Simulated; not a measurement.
Problem. The mean radii <r> (bohr) of the occupied orbitals of an atom or ion are listed with their occupations. Calculated with a radial shooting solver on a logarithmic mesh with Libxc functionals: Dirac Kohn-Sham, exchange-only LDA, spin-unpolarised, spherical densities, point nucleus.

| orbital | occ. | <r> |
|---|---|---|
| 1s1/2 | 2 | 0.01300 |
| 2s1/2 | 2 | 0.05374 |
| 2p1/2 | 2 | 0.04333 |
| 2p3/2 | 4 | 0.05399 |
| 3s1/2 | 2 | 0.1402 |
| 3p1/2 | 2 | 0.1314 |
| 3p3/2 | 4 | 0.1506 |
| 3d3/2 | 4 | 0.1296 |
| 3d5/2 | 6 | 0.1351 |
| 4s1/2 | 2 | 0.3038 |
| 4p1/2 | 2 | 0.3016 |
| 4p3/2 | 4 | 0.3391 |
| 4d3/2 | 4 | 0.3344 |
| 4d5/2 | 6 | 0.3454 |
| 4f5/2 | 6 | 0.3315 |
| 4f7/2 | 8 | 0.3368 |
| 5s1/2 | 2 | 0.6261 |
| 5p1/2 | 2 | 0.6488 |
| 5p3/2 | 4 | 0.7290 |
| 5d3/2 | 4 | 0.8083 |
| 5d5/2 | 6 | 0.8364 |
| 6s1/2 | 2 | 1.374 |
| 6p1/2 | 2 | 1.525 |
| 6p3/2 | 4 | 1.756 |
| 5f5/2 | 6 | 1.243 |

Name the element and its charge. Open shells, if any, fill j = l - 1/2 first.

Solution. Z = 95, americium, charge +3: Am3+ in [Rn] 5f6. The 1s radius gives Z: for a bare nucleus <r> = (2 gamma + 1)/(2Z) with gamma = sqrt(1 - (Z/c)^2), 0.01285 bohr for Z = 95, and screening makes it slightly larger (0.01300 here). The occupations add up to 92, and the charge is Z minus that.

Run time: the calculation behind this took 0.22 s of wall time on one thread (processor not recorded).
